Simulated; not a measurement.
The same ligand exchange along the group B, Al, Ga, In.

Computed with an electronic-structure code on PBE0-D4/def2-TZVP structures; ΔE is electronic, products minus reactants. CCSD(T)/CBS is the MP2 limit (def2-TZVPP, def2-QZVPP) plus CCSD(T) − MP2 in def2-TZVPP, frozen cores. Functionals use def2-TZVPP. def2 core potentials past Kr. For Ga, In, Sn outer-core shells are correlated without core-valence functions, which leaves a few kJ/mol of doubt a bond. Scalar relativity is left out up to krypton. Each species was taken in one conformer, which may not be the lowest.

| reaction | B97M-V (kJ/mol) |
| --- | --- |
| `CB([SiH3])Cl` + `[OH][Sn][Cl]` → `[SiH3][O][Sn][Cl]` + `CBCl` | -129 |
| `[CH3][Al]([SiH3])[Cl]` + `[OH][Sn][Cl]` → `[SiH3][O][Sn][Cl]` + `[CH3][AlH][Cl]` | -111 |
| `[CH3][Ga]([SiH3])[Cl]` + `[OH][Sn][Cl]` → `[SiH3][O][Sn][Cl]` + `[CH3][GaH][Cl]` | -95 |
| `[CH3][In]([SiH3])[Cl]` + `[OH][Sn][Cl]` → `[SiH3][O][Sn][Cl]` + `[CH3][InH][Cl]` | -84 |

Task: Give the CCSD(T)/CBS values in the same order. (Estimate.)

Result: Computed: -132, -104, -90, -76 kJ/mol.

Largest T1 diagnostic: 0.017, for `[OH][Sn][Cl]`.

Wall times of runs on species here (4 to 10 atoms): PBE0-D4/def2-TZVPP single point (10 runs), 0.75 to 6.5 s each on 2 to 4 threads; CCSD(T)/def2-QZVPP single point, 78 s on 4 threads. They ran on Arm Neoverse V2 or Intel Xeon Platinum 8581C (where recorded). Some hosts were shared, so the times are rough. The program was a development build.
